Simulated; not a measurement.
# Reading a saddle point

A first-order saddle point of C$_{6}$H$_{15}$BO, closed shell, PBE0-D4/def2-TZVP, with one imaginary mode of 384i cm⁻¹:

```
atom    x (Å)    y (Å)    z (Å)
  B1  -0.9386   0.0186   0.2190
  C2   0.1632  -1.3330  -0.1728
  C3  -2.0574  -0.0463  -0.9198
  C4  -1.3869  -0.1721   1.7409
  O5  -0.1862   1.3818   0.0831
  C6   0.8807   0.6913  -0.1705
  C7   1.3879   0.7013  -1.5796
  C8   1.9109   0.6083   0.9152
  H9  -0.6119  -2.0243   0.1705
 H10   1.0562  -1.6039   0.3890
 H11   0.3170  -1.5265  -1.2324
 H12  -1.6611   0.0599  -1.9349
 H13  -2.6133  -0.9891  -0.8852
 H14  -2.7752   0.7673  -0.7715
 H15  -1.9958  -1.0749   1.8618
 H16  -0.5584  -0.2508   2.4525
 H17  -1.9966   0.6808   2.0557
 H18   1.8669   1.6773  -1.7213
 H19   0.5648   0.6261  -2.2878
 H20   2.1292  -0.0756  -1.7648
 H21   2.3530   1.6086   0.9877
 H22   1.4479   0.3807   1.8732
 H23   2.7036  -0.1056   0.6915
```

Computed with an electronic-structure code (basis: def2-TZVPP and def2-QZVPP); correlated methods freeze the cores. Extrapolation: Hartree–Fock as exp(−7.88 √X), correlation as X^−2.97.

(1) Which contacts change along the imaginary mode, and what lies on either side? (A judgement: the text doesn't fix the answer.)

(2) Which side is lower, and how far does the saddle lie above each? (Judge from chemistry; the value comes from the calculation.)

The T1 diagnostic stays at or below 0.013.

Answers

(1) Computed: The step is C₃H₉B ([CH3][B]([CH3])[CH3]) + C₃H₆O (CC(C)=O) → C₆H₁₅BO ([CH3][B]([CH3])[O][C]([CH3])([CH3])[CH3]), with the molecules in contact on both sides. Shortening one way: B1–O5, C2–C6; lengthening the same way: B1–C2.
```
 pair  one side (Å)  saddle (Å)  other side (Å)
B1–O5          3.14        1.56            1.36
C2–C6          3.48        2.15            1.52
B1–C2          1.57        1.79            3.16
```

(2) The calculation gives: The side with B1–O5, C2–C6 short is lower by 36.85 kcal/mol; the saddle lies 58.58 kcal/mol above it and 21.73 kcal/mol above the other (CCSD(T) at an estimated basis limit (MP2 extrapolated from triple and quadruple zeta, plus CCSD(T) − MP2 in triple zeta); electronic energies).

Labels in which every atom is bracketed show which atoms are joined, not bond orders.

For scale, one of the runs: CCSD(T)/def2-TZVPP, 458 basis functions, launched by `dft run in.yaml --threads 4 --pin off --events-out ev --progress --plain --max-ram 66560MiB --backend cuda --devices 0, --max-vram 37GiB`. The run took 71 s on 4 CPU threads of an AMD EPYC 7R13 and a share of one NVIDIA H100 (shared host), with 0.94 GiB of host memory at its peak.
